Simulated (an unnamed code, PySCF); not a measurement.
C₃H₉In, SMILES C[CH](C)[InH2]. Atoms are numbered in the order given.

```xyz
13

In    -0.2657     0.8125     0.2586
H     -0.9799     1.0880     1.8328
H      0.1677     2.1888    -0.7323
C      0.0627    -1.2502    -0.4795
C      0.2366    -2.2528     0.6646
C      1.2050    -1.3252    -1.4963
H     -0.8850    -1.4793    -1.0026
H      0.3207    -3.2868     0.2788
H      1.1545    -2.0569     1.2454
H     -0.6080    -2.2324     1.3718
H      1.0575    -0.6373    -2.3441
H      1.3022    -2.3466    -1.9116
H      2.1782    -1.0765    -1.0387
```
Charge 0, spin multiplicity 1.

Geometry: B3LYP-D3(BJ)/def2-SVP. The structure was generated by enumeration; whether it is a known compound was not checked. The def2 effective core potentials stand for the cores of In; spin–orbit coupling is left out.

Two levels are set side by side: PBE-D3(BJ)/def2-SVP (unnamed code) and B3LYP-D3(BJ)/def2-SVP (unnamed code). Each level has its own optimised geometry; the coordinates shown are those of the second. Frequencies come from the Hessian of PySCF at each geometry. Differences are taken from unrounded values.

```json
[
 {"quantity": "mean bond length (Å)", "B3LYP-D3(BJ)": "1.376"},
 {"quantity": "bond In1–C4 (Å)", "B3LYP-D3(BJ)": "2.215"},
 {"quantity": "bond C4–C5 (Å)", "B3LYP-D3(BJ)": "1.531"},
 {"quantity": "bond C4–C6 (Å)", "B3LYP-D3(BJ)": "1.531"},
 {"quantity": "bond In1–H2 (Å)", "B3LYP-D3(BJ)": "1.750"},
 {"quantity": "bond In1–H3 (Å)", "B3LYP-D3(BJ)": "1.750"},
 {"quantity": "bond C4–H7 (Å)", "B3LYP-D3(BJ)": "1.106"},
 {"quantity": "bond C5–H8 (Å)", "B3LYP-D3(BJ)": "1.107"},
 {"quantity": "bond C5–H9 (Å)", "B3LYP-D3(BJ)": "1.104"},
 {"quantity": "bond C5–H10 (Å)", "B3LYP-D3(BJ)": "1.102"},
 {"quantity": "bond C6–H11 (Å)", "B3LYP-D3(BJ)": "1.102"},
 {"quantity": "bond C6–H12 (Å)", "B3LYP-D3(BJ)": "1.107"},
 {"quantity": "bond C6–H13 (Å)", "B3LYP-D3(BJ)": "1.104"},
 {"quantity": "highest harmonic wavenumber (cm⁻¹)", "B3LYP-D3(BJ)": "3098"},
 {"quantity": "mean harmonic wavenumber (cm⁻¹)", "B3LYP-D3(BJ)": "1369"},
 {"quantity": "zero-point energy (kcal/mol)", "B3LYP-D3(BJ)": "64.56"}
]
```

Q: What does PBE-D3(BJ) give, and how far is it from B3LYP-D3(BJ)? (An estimate is asked for; the answer gives what the named calculation found.)

A: 
```tsv
quantity	PBE-D3(BJ)	PBE-D3(BJ) minus B3LYP-D3(BJ)
mean bond length (Å)	1.382	0.006
bond In1–C4 (Å)	2.218	0.003
bond C4–C5 (Å)	1.532	0.001
bond C4–C6 (Å)	1.532	0.001
bond In1–H2 (Å)	1.759	0.008
bond In1–H3 (Å)	1.759	0.008
bond C4–H7 (Å)	1.115	0.008
bond C5–H8 (Å)	1.115	0.008
bond C5–H9 (Å)	1.111	0.007
bond C5–H10 (Å)	1.109	0.007
bond C6–H11 (Å)	1.109	0.007
bond C6–H12 (Å)	1.115	0.008
bond C6–H13 (Å)	1.111	0.007
highest harmonic wavenumber (cm⁻¹)	3047	-51
mean harmonic wavenumber (cm⁻¹)	1333	-35
zero-point energy (kcal/mol)	62.89	-1.67
```

GGA bonds tend to be longer and softer than those of functionals with exact exchange. Differences between two approximate levels are no errors against the true value.
